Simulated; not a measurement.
Reactions of C3H6BN, SMILES `BC1(C)C=N1`.

Program: an electronic-structure code. Geometries: PBE0-D4/def2-TZVP. ΔE: electronic, gas phase. CCSD(T)/CBS adds triple-zeta CCSD(T) − MP2 to the extrapolated MP2 energy (def2 sets, frozen cores). This one scheme is used for every species. DFT in def2-TZVPP. B3LYP here is the variant with VWN-RPA as its local correlation; programs differ in this. For Br, Ge outer-core shells are correlated without core-valence functions, which leaves a few kJ/mol of doubt a bond. Scalar relativity is left out up to krypton. Each species was taken in one conformer, which may not be the lowest.

```json
{"reaction": "`BC1(C)C=N1` + `[SiH3]N[SiH2]Cl` → `BN([SiH3])[SiH2]Cl` + `CC1C=N1`", "CCSD/CBS(def2) (kcal/mol)": "-25.0", "B3LYP-D4 (kcal/mol)": "-24.4", "CCSD(T)/CBS(def2) (kcal/mol)": "-24.7"}
{"reaction": "`BC1(C)C=N1` + `COB(O)Br` → `COB(Br)OC` + `BC1C=N1`", "CCSD/CBS(def2) (kcal/mol)": "13.9", "B3LYP-D4 (kcal/mol)": "12.6", "CCSD(T)/CBS(def2) (kcal/mol)": "14.2"}
{"reaction": "`BC1(C)C=N1` + `[SH][GeH3]` → `B[S][GeH3]` + `CC1C=N1`", "CCSD/CBS(def2) (kcal/mol)": "-18.9", "B3LYP-D4 (kcal/mol)": "-18.4", "CCSD(T)/CBS(def2) (kcal/mol)": "-18.9"}
{"reaction": "`BC1(C)C=N1` + H₂O → `CC1(O)C=N1` + BH₃", "CCSD/CBS(def2) (kcal/mol)": "17.2", "B3LYP-D4 (kcal/mol)": "16.9", "CCSD(T)/CBS(def2) (kcal/mol)": "18.1"}
{"reaction": "`BC1(C)C=N1` + `O[CH2][GeH3]` → `BO[CH2][GeH3]` + `CC1C=N1`", "CCSD/CBS(def2) (kcal/mol)": "-32.2", "B3LYP-D4 (kcal/mol)": "-32.5", "CCSD(T)/CBS(def2) (kcal/mol)": "-31.8"}
{"reaction": "`BC1(C)C=N1` + `CC(N)O` → `BNC(C)O` + `CC1C=N1`", "CCSD/CBS(def2) (kcal/mol)": "-32.8", "B3LYP-D4 (kcal/mol)": "-32.8", "CCSD(T)/CBS(def2) (kcal/mol)": "-32.4"}
{"reaction": "`BC1(C)C=N1` + `N=C(N)F` → `BNC(=N)F` + `CC1C=N1`", "CCSD/CBS(def2) (kcal/mol)": "-26.1", "B3LYP-D4 (kcal/mol)": "-25.1", "CCSD(T)/CBS(def2) (kcal/mol)": "-25.6"}
{"reaction": "`BC1(C)C=N1` + `O[CH2][ZnH]` → `CO[CH2][ZnH]` + `BC1C=N1`", "CCSD/CBS(def2) (kcal/mol)": "8.2", "B3LYP-D4 (kcal/mol)": "7.3", "CCSD(T)/CBS(def2) (kcal/mol)": "8.6"}
```

Largest T1 diagnostic: 0.014, for `O[CH2][ZnH]`.

Wall-clock times of runs on species here (3 to 13 atoms): PBE0-D4/def2-TZVPP single point (20 runs), 0.2 to 3.6 s each on 2 to 4 threads, plus one NVIDIA H100 GPU for one of the runs; PBE0-D4/def2-TZVP vibrational analysis (18 runs), 0.8 s to 3.2 min each on 2 to 4 threads, plus one NVIDIA H100 GPU for one of the runs. They ran on various AMD EPYC and Arm Neoverse processors (where recorded). Some hosts and some GPUs were shared with other jobs. The program was a development build.
